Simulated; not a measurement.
All-electron atom: neutral hafnium in [Kr] 4d10 4f14 5s2 5p5 5d2 6s2 6p1 (not the ground configuration).

Method: scalar-relativistic Kohn-Sham, PBEsol, spin-polarised, spherical densities, finite nucleus; open shells are filled with parallel spins first (spin-orbit coupling, left out, can overturn this in heavy ions); Fermi nuclear charge, rms radius 5.347 fm; computed with a radial shooting solver on a logarithmic mesh with Libxc functionals.

Energy parts (hartree):
| part | energy |
|---|---|
| total | -15070.3349 |
| kinetic | 16505.5036 |
| electron-nucleus | -37163.1046 |
| Hartree | 5890.0271 |
| exchange-correlation | -302.7610 |

Orbitals (lengths in bohr, moments of r in powers of bohr; r(max) is where P^2 peaks):
| orbital | occ. | eigenvalue (hartree) | r(max) |
|---|---|---|---|
| 1s up | 1 | -2397.804 | 0.01191 |
| 1s down | 1 | -2397.800 | 0.01191 |
| 2s up | 1 | -410.3025 | 0.06809 |
| 2s down | 1 | -410.2979 | 0.06809 |
| 2p up | 3 | -360.4330 | 0.05568 |
| 2p down | 3 | -360.4279 | 0.05568 |
| 3s up | 1 | -93.65387 | 0.1922 |
| 3s down | 1 | -93.65152 | 0.1922 |
| 3p up | 3 | -78.74923 | 0.1898 |
| 3p down | 3 | -78.74644 | 0.1898 |
| 3d up | 5 | -61.07524 | 0.1546 |
| 3d down | 5 | -61.07146 | 0.1546 |
| 4s up | 1 | -19.04160 | 0.4375 |
| 4s down | 1 | -19.03608 | 0.4375 |
| 4p up | 3 | -14.15056 | 0.4583 |
| 4p down | 3 | -14.14479 | 0.4583 |
| 4d up | 5 | -7.82425 | 0.4711 |
| 4d down | 5 | -7.81661 | 0.4711 |
| 4f up | 7 | -0.85526 | 0.4546 |
| 4f down | 7 | -0.83626 | 0.4541 |
| 5s up | 1 | -2.70239 | 1.014 |
| 5s down | 1 | -2.63953 | 1.010 |
| 5p up | 3 | -1.53264 | 1.153 |
| 5p down | 2 | -1.45867 | 1.148 |
| 5d up | 2 | -0.24935 | 1.588 |
| 5d down | 0 | -0.17574 | 1.594 |
| 6s up | 1 | -0.27118 | 2.708 |
| 6s down | 1 | -0.22038 | 2.767 |
| 6p up | 1 | -0.09791 | 3.598 |
| 6p down | 0 | -0.06231 | 3.737 |

The highest occupied level is 6p up at -2.664 eV. The configuration is held as typed, so some empty levels lie below it. The spin density at the nucleus is -3.55 e/bohr^3 (1s -1.06, 2s -0.17, 3s 0.57, 4s 0.59, 5s -10.48, 6s 7.00). The electron density at the nucleus is 1.28e+06 e/bohr^3 (large components only).

Run time: the run behind this took 0.42 s (wall time) on one thread (processor not recorded).
